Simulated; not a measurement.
Reactions of CH$_{6}$AlB (`[BH2][AlH][CH3]`).

Gas-phase electronic energies from the program, PBE0-D4/def2-TZVP geometries. CBS: MP2 limit from def2 TZ/QZ plus the TZ coupled-cluster correction, frozen cores. This one scheme is used for every species. For Br, Ge outer-core shells are correlated without core-valence functions, which leaves a few kJ/mol of doubt a bond. Scalar relativity is left out up to krypton. One conformer a species, not always the lowest.

Q: Order these by ΔE at CCSD(T)/CBS, lowest first. (Best estimate.)
A. `[BH2][AlH][CH3]` + `N[SiH3]` → `BN[SiH3]` + `[CH3][AlH2]`
B. `[BH2][AlH][CH3]` + `BO[Si](C)(F)S` → `B[O][AlH][BH2]` + `C[Si](C)(F)S`
C. `[BH2][AlH][CH3]` + HBr → `[CH3][AlH][Br]` + BH₃
D. `[BH2][AlH][CH3]` + `C[SiH2]C(=N)N` → `[CH3][AlH][BH]N` + `C[SiH2]C=N`
E. `[BH2][AlH][CH3]` + `CC[N]([GeH3])[SiH2]Cl` → `BN(CC)[SiH2]Cl` + `[CH3][AlH][GeH3]`
F. `[BH2][AlH][CH3]` + `O[SiH2]O[SiH2][SiH3]` → `[CH3][AlH][O][SiH2]O` + `B[SiH2][SiH3]`
G. `[BH2][AlH][CH3]` + `[F][Al]([SH])[O][SiH3]` → `[CH3][AlH][BH]S` + `[F][AlH][O][SiH3]`
H. `[BH2][AlH][CH3]` + `O[SiH](Cl)[S][GeH2][Cl]` → `[CH3][AlH][BH]O` + `Cl[SiH2][S][GeH2][Cl]`

A: C (-203.1 kJ/mol), E (-190.1 kJ/mol), A (-171.7 kJ/mol), D (-145.5 kJ/mol), F (-90.9 kJ/mol), B (-42.9 kJ/mol), H (-21.5 kJ/mol), G (-0.1 kJ/mol).

Largest T1 diagnostic: 0.014, for `B[SiH2][SiH3]`.

Wall-clock times of runs on species here: PBE0-D4/def2-TZVP vibrational analysis (19 runs), 3.5 s to 4.4 min each. They ran on 2 to 4 threads of various AMD EPYC and Arm Neoverse processors (where recorded), plus one NVIDIA H100 GPU for one of the runs. Some shared hosts and GPUs; development build.
